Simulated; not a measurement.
Someone proposes this structure and relaxes it. C3H9OSi (intended: SMILES C[Si](C)(C)[O]), positions of C3 and O5 exchanged.

```xyz
14

C     -0.4733     1.5763    -0.5102
Si     0.1304     0.1557     0.7022
C      0.3822     0.5987     2.1425
C     -1.2571    -1.1661     0.3975
O      1.6585    -0.5120    -0.2936
H     -0.5559     1.2152    -1.5273
H     -1.4331     1.9227    -0.1472
H      0.2493     2.3787    -0.4495
H      2.2030    -1.1804     0.3637
H      1.3539    -1.0457    -1.1873
H      2.3035     0.3164    -0.5647
H     -1.6786    -1.0965    -0.5999
H     -2.0386    -1.0036     1.1304
H     -0.8441    -2.1594     0.5432
```
Charge 0, spin multiplicity 2.

Question: Does this structure survive relaxation with PBE/def2-TZVP, unrestricted, and what comes out?

Answer: After 38 energy evaluations the energy has fallen by 7.87 eV and it ends as a complex of C3H7Si + H2O (closest contact C3···H11 2.3 Å). Against the start: No longer counted as bonds: Si2–O5 (1.94 → 3.09 Å), O5–H9 (1.08 → 3.91 Å). Newly counted as bonds: C3–H9 (3.11 → 1.08 Å). The end point (C1): minimum of the loosely bound pieces.

Final geometry:
```xyz
14

C     -0.6179     1.7724    -0.3178
Si    -0.1886     0.2196     0.6362
C      1.1994     0.0839     1.5874
C     -1.3333    -1.2294     0.3167
O      1.8473    -0.6118    -1.5331
H     -0.5014     1.5830    -1.3953
H     -1.6605     2.0700    -0.1310
H      0.0453     2.5978    -0.0310
H      2.0044     0.0848     2.3083
H      1.9767    -1.5720    -1.6099
H      1.9379    -0.4331    -0.5676
H     -1.3282    -1.4795    -0.7547
H     -2.3661    -0.9774     0.6006
H     -1.0149    -2.1083     0.8911
```

Another start of this set ends 2.70 eV lower at this level (the intended structure, SMILES C[Si](C)(C)[O]; Cs). At the end point <S²> = 0.76. Which piece holds the spin is not read from the run. Distances between the pieces and their soft modes are only loosely converged. Bonds are judged by distance (1.2 times the sum of covalent radii, 1.32 for bridging hydrogen, 1.5 where pieces are held stiffly; atoms across a flat four-ring of two O, N, S or halogen bridges, and doubly bridged s-block atoms, are not joined).
